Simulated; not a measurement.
Gas-phase electronic energies from the program, PBE0-D4/def2-TZVP geometries. CCSD(T)/CBS is the MP2 limit (def2-TZVPP, def2-QZVPP) plus CCSD(T) − MP2 in def2-TZVPP, frozen cores. This one scheme is used for every species. DFT in def2-TZVPP. One conformer a species, not always the lowest. Close contacts that the SMILES don't draw, and that count in the energies: O···B 1.73 Å in `BC(=O)CO`.

Reaction (substitution at a C–C bond): `BC(=O)CO` + `N=C=O` → `O=C=NCO` + `BC=O`

```
             level  ΔE (kcal/mol)  difference from CCSD(T)/CBS
       LDA (SPW92)           19.3                          4.1
            B97M-V           15.7                          0.5
           PBE0-D4           16.6                          1.4
        r2SCAN0-D4           16.6                          1.4
          BHLYP-D4           14.5                         -0.7
           ωB97M-V           16.7                          1.5
            B2PLYP           13.4                         -1.8
              PBE0           16.1                          0.9
           r2SCAN0           16.5                          1.3
           LC-ωPBE           17.2                          2.0
RPA@PBE/def2-TZVPP           13.8                         -1.4
SCS-MP2/def2-TZVPP           14.0                         -1.2
   CCSD/def2-TZVPP           15.1                         -0.1
CCSD(T)/def2-TZVPP           15.2                          0.0
     HF/def2-QZVPP           11.1                         -4.1
    CCSD/CBS(def2)           15.2                          0.0
       CCSD(T)/CBS           15.2                            0
```

Problem. What do rigid-rotor, harmonic-oscillator terms from PBE0-D4/def2-TZVP frequencies (298.15 K, 1 bar) make of the CCSD(T)/CBS value? (An estimate is asked.)

Solution. The program gave: ΔZPE = -0.1 kcal/mol, ΔH = +15.7 kcal/mol, ΔS = 38 J/(mol·K), ΔG = +13.0 kcal/mol.

Largest T1 diagnostic among the species: 0.021, so the coupled-cluster value is less sure than usual.

Leaving LDA and LC-ωPBE aside and taking each functional with its dispersion term where it has one, the values, not all of them listed here, spread over 4.3 kcal/mol, from BLYP-D4 to ωB97M-V. LDA lies +4.6 kcal/mol from PBE without D4. At CCSD(T), def2-SVP lies −1.3 kcal/mol from the extrapolated value and def2-TZVPP −0.0 kcal/mol. The D4 term adds +0.9 kcal/mol with B3LYP and +0.4 kcal/mol with PBE0; it sums over pairs of atoms, weighted by their polarisabilities, and B3LYP, whose exchange is more repulsive, gets the larger term.

B3LYP here is the variant with VWN-RPA as its local correlation; programs differ in this.

CCSD(T)/CBS has its own doubt, a few kJ/mol and more with outer-core shells, so smaller differences from it don't rank the levels.

Wall-clock times of runs on species here (4 to 10 atoms): BLYP-D4/def2-TZVPP single point (4 runs), 0.9 to 3.4 s each; BHLYP-D4/def2-TZVPP single point (4 runs), 1.2 to 4.2 s each; r2SCAN0-D4/def2-TZVPP single point (4 runs), 2 to 7 s each; wB97M-V/def2-TZVPP single point (4 runs), 4.1 to 17 s each; PBE0-D4/def2-TZVP relaxation (4 runs), 13 s to 2.2 min each; PBE0-D4/def2-TZVP vibrational analysis (4 runs), 16 s to 3.2 min each. They ran on 2 threads of Arm Neoverse V1 (where recorded). Some hosts were shared, so the times are rough. The program was a development build.
